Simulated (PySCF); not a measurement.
Mapped SMILES: `[SiH3:1][NH:2][SiH2:3][c:4]1[cH:5][cH:6][cH:7][cH:8][cH:9]1`; H(Xn) means a hydrogen on atom n.

- shielding tensors at PBE0/pcSseg-1 (GIAO)
- geometry: PBE0-D3(BJ)/def2-SVP
- run in PySCF
- fast rotation and ring inversion assumed for equivalent nuclei, gas phase, relativity neglected, single conformer

Question: List the cross peaks expected in HSQC, COSY and HMBC spectra.

Answer: 

HSQC (one-bond C–H):
| δH | δC |
| --- | --- |
| 7.78 (H(C5)/H(C9)) | 140.2 (C5/C9) |
| 7.51 (H(C6)/H(C8)) | 133.5 (C6/C8) |
| 7.50 (H(C7)) | 136.1 (C7) |

COSY cross peaks (H two or three bonds apart, from the bond graph; peaks can be absent where the dihedral angle is near 90°):
| δH | δH |
| --- | --- |
| 7.78 (H(C5)/H(C9)) | 7.51 (H(C6)/H(C8)) |
| 7.51 (H(C6)/H(C8)) | 7.50 (H(C7)) |

HMBC (two and three bonds, from the bond graph):
| δH | δC |
| --- | --- |
| 7.78 (H(C5)/H(C9)) | 140.2 (C5/C9), 139.2 (C4), 136.1 (C7), 133.5 (C6/C8) |
| 7.51 (H(C6)/H(C8)) | 140.2 (C5/C9), 139.2 (C4), 136.1 (C7), 133.5 (C6/C8) |
| 7.50 (H(C7)) | 140.2 (C5/C9), 133.5 (C6/C8) |
| 5.23 (H(Si3)) | 140.2 (C5/C9), 139.2 (C4) |

Scale: TMS for ¹H (31.27 ppm), ¹³C (184.41 ppm) (reference shieldings calculated alike).

Short H···H contacts in this conformer between protons four or more bonds apart (candidates for NOE cross peaks, intensity ∝ r⁻⁶): H(Si3)···H(C5) 2.76 Å, H(Si1)···H(Si3) 2.80 Å.

OH/NH shifts are gas-phase values; hydrogen bonding in solution moves them, usually downfield. Shifts are as computed. Against solution values, carbons near 30 ppm lie about +2 ppm off and those near 130 ppm about +5 ppm. Of 1211 compounds with measured shifts, 218 miss one by over three times the rms of a fit or turn the order of signals round; such compounds aren't used in these exercises.

Run time: the PBE0/pcSseg-1 NMR shielding run behind this (20 atoms in its input) took 55 s of wall time on one thread of Arm Neoverse V1, with a peak memory of 1 GiB. The host was shared, so the time is rough.
